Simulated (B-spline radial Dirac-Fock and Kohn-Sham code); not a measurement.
Photoelectron lines of Th³⁺ at 567 eV

System: thorium as Th³⁺, [Rn] 5f1.

The run's input, task.json:

```json
{"items": [{
  "Z": 90,
  "q": 3,
  "cfg": [[1, 0, 2], [2, 0, 2], [2, 1, 6], [3, 0, 2], [3, 1, 6], [3, 2, 10], [4, 0, 2], [4, 1, 6], [4, 2, 10], [4, 3, 14], [5, 0, 2], [5, 1, 6], [5, 2, 10], [5, 3, 1], [6, 0, 2], [6, 1, 6]],
  "A": 232,
  "rrms": 5.7848,
  "do": ["binding", "quiet", "photo"],
  "hv": [34.5, 53.8, 119.0, 220.0, 318.0, 349.0, 417.0, 567.0, 1530.0, 1940.0, 2280.0, 2940.0, 4670.0, 6290.0, 10700.0, 10900.0, 18500.0, 19400.0, 19500.0, 23000.0, 26600.0, 52500.0, 90500.0, 120000.0]
}]}
```

Command: `python xray_run.py task.json out`

Level of theory: a relativistic central-field model (Hartree-Slater potential of the initial state, Latter tail, multipole expansion of the photon field, Dirac-Fock thresholds); a B-spline atomic structure program. The asymmetry parameter β is from the dipole term alone. Kinetic energies are from the vacuum level. Open shells are spread statistically over j, without multiplet splitting.

The last column is dσ/dΩ = σ/(4π) · [1 + β P₂(cos θ)] at θ = 0° from the polarisation vector of linearly polarised light.

```csv
subshell,electrons,binding (eV),kinetic (eV),σ (kb),β,dσ/dΩ (kb/sr)
4f5/2,6,371.9,195.1,1720,0.33,182
4f7/2,8,362.7,204.3,2330,0.34,248
5s,2,325.4,241.6,34.2,1.34,6.37
5p1/2,2,262.9,304.1,23.8,0.17,2.22
5p3/2,4,216.8,350.2,107,0.52,13.0
5d3/2,4,122.1,444.9,79.7,0.07,6.77
5d5/2,6,115.3,451.7,131,0.50,15.6
5f5/2,0.43,26.84,540.2,8.53,0.63,1.11
5f7/2,0.57,26.35,540.6,11.1,0.67,1.48
6s,2,73.43,493.6,8.91,1.51,1.78
6p1/2,2,53.46,513.5,5.39,0.58,0.679
6p3/2,4,45.31,521.7,20.2,0.79,2.88
```

Branching ratios of the spin-orbit partners (statistical value in brackets): 4f 1.35 (1.33), 5p 4.51 (2.00), 5d 1.64 (1.50), 5f 1.30 (1.33), 6p 3.74 (2.00).

Run: 5.9 s of CPU time on 1 thread of Intel(R) Xeon(R) 6975P-C (shared host), peak memory 0.54 GiB.

Values without a named source are computed, but for edge energies of neutral atoms, which are taken from tables.
